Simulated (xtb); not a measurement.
xtb input (GFN1-xTB):

```bash
xtb mol.xyz --gfn 1 --opt tight --chrg 0 --uhf 0
```
mol.xyz:
```
3

Si     0.01529876     0.01273124     0.57681924
F      1.02401244    -0.69021782    -0.46109671
F     -1.04781051     0.67041367    -0.43617766
```

Output:

```
-----------------------------------------------------------
     |                   =====================                   |
     |                           x T B                           |
     |                   =====================                   |
     |                         S. Grimme                         |
     |          Mulliken Center for Theoretical Chemistry        |
     |                    University of Bonn                     |
      -----------------------------------------------------------

   xtb is free software: you can redistribute it and/or modify it under
   the terms of the GNU Lesser General Public License as published by
   the Free Software Foundation, either version 3 of the License, or
   (at your option) any later version.

   xtb is distributed in the hope that it will be useful,
   but WITHOUT ANY WARRANTY; without even the implied warranty of
   MERCHANTABILITY or FITNESS FOR A PARTICULAR PURPOSE.  See the
   GNU Lesser General Public License for more details.

   Cite this work as:
   * C. Bannwarth, E. Caldeweyher, S. Ehlert, A. Hansen, P. Pracht,
     J. Seibert, S. Spicher, S. Grimme, WIREs Comput. Mol. Sci., 2020, 11,
     e01493. DOI: 10.1002/wcms.1493

   for GFN2-xTB:
   * C. Bannwarth, S. Ehlert and S. Grimme., J. Chem. Theory Comput., 2019,
     15, 1652-1671. DOI: 10.1021/acs.jctc.8b01176
   for GFN1-xTB:
   * S. Grimme, C. Bannwarth, P. Shushkov, J. Chem. Theory Comput., 2017,
     13, 1989-2009. DOI: 10.1021/acs.jctc.7b00118
   for GFN0-xTB:
   * P. Pracht, E. Caldeweyher, S. Ehlert, S. Grimme, ChemRxiv, 2019, preprint.
     DOI: 10.26434/chemrxiv.8326202.v1
   for GFN-FF:
   * S. Spicher and S. Grimme, Angew. Chem. Int. Ed., 2020, 59, 15665-15673.
     DOI: 10.1002/anie.202004239

   for ALPB and GBSA implicit solvation:
   * S. Ehlert, M. Stahn, S. Spicher, S. Grimme, J. Chem. Theory Comput.,
     2021, 17, 4250-4261. DOI: 10.1021/acs.jctc.1c00471

   for ddCOSMO and CPCM-X implicit solvation:
   * M. Stahn, S. Ehlert, S. Grimme, J. Phys. Chem. A,
     2023, XX, XXXX-XXXX. DOI: 10.1021/acs.jpca.3c04382

   for DFT-D4:
   * E. Caldeweyher, C. Bannwarth and S. Grimme, J. Chem. Phys., 2017,
     147, 034112. DOI: 10.1063/1.4993215
   * E. Caldeweyher, S. Ehlert, A. Hansen, H. Neugebauer, S. Spicher,
     C. Bannwarth and S. Grimme, J. Chem. Phys., 2019, 150, 154122.
     DOI: 10.1063/1.5090222
   * E. Caldeweyher, J.-M. Mewes, S. Ehlert and S. Grimme, Phys. Chem. Chem. Phys.
     2020, 22, 8499-8512. DOI: 10.1039/D0CP00502A

   for sTDA-xTB:
   * S. Grimme and C. Bannwarth, J. Chem. Phys., 2016, 145, 054103.
     DOI: 10.1063/1.4959605

   in the mass-spec context:
   * V. Asgeirsson, C. Bauer and S. Grimme, Chem. Sci., 2017, 8, 4879.
[...]
         9        2.0000           -0.3975402             -10.8176 (HOMO)
        10                         -0.2337488              -6.3606 (LUMO)
        11                         -0.1389357              -3.7806
        12                         -0.1240814              -3.3764
        13                          0.0461397               1.2555
        14                          0.0729872               1.9861
       ...                                ...                  ...
        17                          0.7465720              20.3153
      -------------------------------------------------------------
                  HL-Gap            0.1637914 Eh            4.4570 eV
             Fermi-level           -0.3156445 Eh           -8.5891 eV

 SCC (total)                   0 d,  0 h,  0 min,  0.003 sec
 SCC setup                      ...        0 min,  0.000 sec (  4.573%)
 Dispersion                     ...        0 min,  0.000 sec (  0.662%)
 classical contributions        ...        0 min,  0.000 sec (  0.217%)
 integral evaluation            ...        0 min,  0.001 sec ( 37.399%)
 iterations                     ...        0 min,  0.000 sec ( 12.905%)
 molecular gradient             ...        0 min,  0.001 sec ( 39.684%)
 printout                       ...        0 min,  0.000 sec (  3.989%)

         :::::::::::::::::::::::::::::::::::::::::::::::::::::
         ::                     SUMMARY                     ::
         :::::::::::::::::::::::::::::::::::::::::::::::::::::
         :: total energy             -12.250528304764 Eh    ::
         :: gradient norm              0.000022616527 Eh/a0 ::
         :: HOMO-LUMO gap              4.456989755587 eV    ::
         ::.................................................::
         :: SCC energy               -12.272190132540 Eh    ::
         :: -> electrostatic           0.035622274450 Eh    ::
         :: repulsion energy           0.022038976068 Eh    ::
         :: dispersion energy         -0.000377148293 Eh    ::
         :: halogen bond corr.         0.000000000000 Eh    ::
         :: add. restraining           0.000000000000 Eh    ::
         :: total charge              -0.000000000000 e     ::
         :::::::::::::::::::::::::::::::::::::::::::::::::::::

           -------------------------------------------------
          |                Property Printout                |
           -------------------------------------------------

    * Orbital Energies and Occupations

         #    Occupation            Energy/Eh            Energy/eV
      -------------------------------------------------------------
         1        2.0000           -0.8030828             -21.8530
         2        2.0000           -0.8010561             -21.7978
         3        2.0000           -0.5477220             -14.9043
         4        2.0000           -0.5235321             -14.2460
         5        2.0000           -0.5178408             -14.0912
         6        2.0000           -0.5158867             -14.0380
         7        2.0000           -0.5088955             -13.8478
         8        2.0000           -0.4924989             -13.4016
         9        2.0000           -0.3975402             -10.8176 (HOMO)
        10                         -0.2337488              -6.3606 (LUMO)
        11                         -0.1389357              -3.7806
        12                         -0.1240814              -3.3764
        13                          0.0461397               1.2555
        14                          0.0729872               1.9861
        15                          0.1666382               4.5345
        16                          0.3541322               9.6364
        17                          0.7465720              20.3153
      -------------------------------------------------------------
                  HL-Gap            0.1637914 Eh            4.4570 eV
             Fermi-level           -0.3156445 Eh           -8.5891 eV

  Mulliken/CM5 charges         n(s)   n(p)   n(d)
     1Si    0.51156  0.46683   1.726  1.100  0.662
     2F    -0.25578 -0.23341   1.775  5.480  0.000
     3F    -0.25578 -0.23341   1.775  5.480  0.000

Wiberg/Mayer (AO) data.
largest (>0.10) Wiberg bond orders for each atom

 ---------------------------------------------------------------------------
     #   Z sym  total        # sym  WBO       # sym  WBO       # sym  WBO
 ---------------------------------------------------------------------------
     1  14 Si   2.540 --     2 F    1.270     3 F    1.270
     2   9 F    1.291 --     1 Si   1.270
     3   9 F    1.291 --     1 Si   1.270
 ---------------------------------------------------------------------------

Topologies differ in total number of bonds
Writing topology from bond orders to xtbtopo.mol

 dipole moment from electron density (au)
     X       Y       Z
   0.0180   0.0150   0.6788  total (Debye):    1.726

           -------------------------------------------------
          |                Geometry Summary                 |
           -------------------------------------------------

      molecular mass/u    :       66.0823050
   center of mass at/Å    :       -0.0003626      -0.0003017      -0.0136705
  moments of inertia/u·Å² :        0.1669203E+02   0.5887108E+02   0.7556311E+02
Note: The following floating-point exceptions are signalling: IEEE_DENORMAL
normal termination of xtb
rotational constants/cm⁻¹ :        0.1009921E+01   0.2863483E+00   0.2230934E+00

optimized geometry written to: xtbopt.xyz

           -------------------------------------------------
          | TOTAL ENERGY              -12.250528304764 Eh   |
          | GRADIENT NORM               0.000022616527 Eh/α |
          | HOMO-LUMO GAP               4.456989755587 eV   |
           -------------------------------------------------

------------------------------------------------------------------------
------------------------------------------------------------------------
 total:
 SCF:
 ANC optimizer:
```
